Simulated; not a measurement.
The numbers below are computed, except where a source is named.
Hs3+, configuration [Hg] 5f14 6p5.75 6d4 7s1 6f0.25 (fractional occupations, a model configuration). Code: a radial shooting solver on a logarithmic mesh with Libxc functionals. Model: Dirac Kohn-Sham, PBE, spin-unpolarised, spherical densities, finite nucleus; open shells are shared between the two j in proportion to 2j + 1; Fermi nuclear charge, rms radius 5.97 fm (estimated from 0.836 A^(1/3) + 0.57 fm).

Radial electron density D(r) = 4 pi r^2 rho(r):

r (bohr),D(r) (e/bohr)
0.001446,84.55
0.00171,98.55
0.002007,112.9
0.002355,127.8
0.002786,143.5
0.003269,157.7
0.003836,170.4
0.004538,180.8
0.005326,187.1
0.00625,189.1
0.007393,186.3
0.008676,179.8
0.01018,171.3
0.01204,163.2
0.01413,159.7
0.01659,163.2
0.01962,175.2
0.02302,192.1
0.02702,208.4
0.03196,217.0
0.03751,212.5
0.04402,197.7
0.05207,182.2
0.0611,180.1
0.0717,194.3
0.08482,214.3
0.09954,217.6
0.1168,196.1
0.1382,163.2
0.1622,148.9
0.1903,158.5
0.2251,169.2
0.2642,152.8
0.31,113.7
0.3667,77.97
0.4303,66.23
0.505,66.97
0.5974,63.52
0.701,52.22
0.8227,38.93
0.9732,27.60
1.142,19.58
1.34,13.37
1.585,8.467
1.86,5.234
2.183,3.089
2.583,1.632
3.031,0.7844
3.557,0.3324
4.207,0.1287
4.937,0.05696
5.794,0.02674
6.854,0.01049
8.043,0.003206
9.438,0.0006683

D(r) has 5 maxima, at r = 0.00620, 0.0327, 0.0941, 0.223, 0.517 bohr, and minima at 0.0142, 0.0578, 0.162, 0.448 bohr, inside which lie 2.20, 10.66, 30.23, 63.72 electrons.

Timing: the run behind this needed 0.29 s (wall time) on one thread (processor not recorded).
